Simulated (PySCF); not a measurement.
Orbital gap (eV) of eight silicon and germanium compounds: PBE beside CAM-B3LYP, computed with PySCF for isolated molecules in the bases named; differences from unrounded values. The eight are the first of their class met in an unordered collection, after screening for sound electronic states; none was chosen by its value. Each molecule has one DFT geometry for both levels.

| molecule | basis | CAM-B3LYP | PBE | difference |
|---|---|---|---|---|
| C3H4O2Si, SMILES O=C1C=C[SiH2]O1 | def2-TZVP | 8.88 | 3.65 | -5.23 |
| C3H6OSi, SMILES O=C1CC[SiH2]1 | def2-TZVP | 7.76 | 2.78 | -4.98 |
| B(Cl)(Me)(OSiH3) (CH6BClOSi), SMILES [SiH3]OB(Cl)C | def2-TZVP | 10.92 | (withheld) | (withheld) |
| disilanyl(ethenyl)silane (C2H10Si3), SMILES C=C[SiH2][SiH2][SiH3] | def2-TZVP | 9.13 | 4.77 | -4.36 |
| chloro(disilanyl)silane (ClH7Si3), SMILES Cl[SiH2][SiH2][SiH3] | def2-TZVP | 9.56 | 5.29 | -4.27 |
| F₂H₄OSi₂, SMILES [SiH](O[SiH3])(F)F | def2-TZVP | 11.75 | (withheld) | (withheld) |
| C3H13NSi2, SMILES CNC(C)([SiH3])[SiH3] | def2-TZVP | 9.30 | 4.77 | -4.53 |
| Se(OH)(GeH3) (GeH4OSe), SMILES [GeH3][Se]O | def2-TZVPD | 7.52 | (withheld) | (withheld) |

Question: Some entries are withheld; supply them. (The exact figures need the calculation; the answer reports its results.)

Answer: 
- F₂H₄OSi₂, SMILES [SiH](O[SiH3])(F)F, PBE: 6.97
- F₂H₄OSi₂, SMILES [SiH](O[SiH3])(F)F, difference: -4.78
- B(Cl)(Me)(OSiH3) (CH6BClOSi), SMILES [SiH3]OB(Cl)C, PBE: 6.16
- B(Cl)(Me)(OSiH3) (CH6BClOSi), SMILES [SiH3]OB(Cl)C, difference: -4.77
- Se(OH)(GeH3) (GeH4OSe), SMILES [GeH3][Se]O, PBE: 3.04
- Se(OH)(GeH3) (GeH4OSe), SMILES [GeH3][Se]O, difference: -4.48

PBE lies below CAM-B3LYP in 8 and above it in 0 of the eight; the mean signed difference is -4.68 and the largest -5.23 eV.
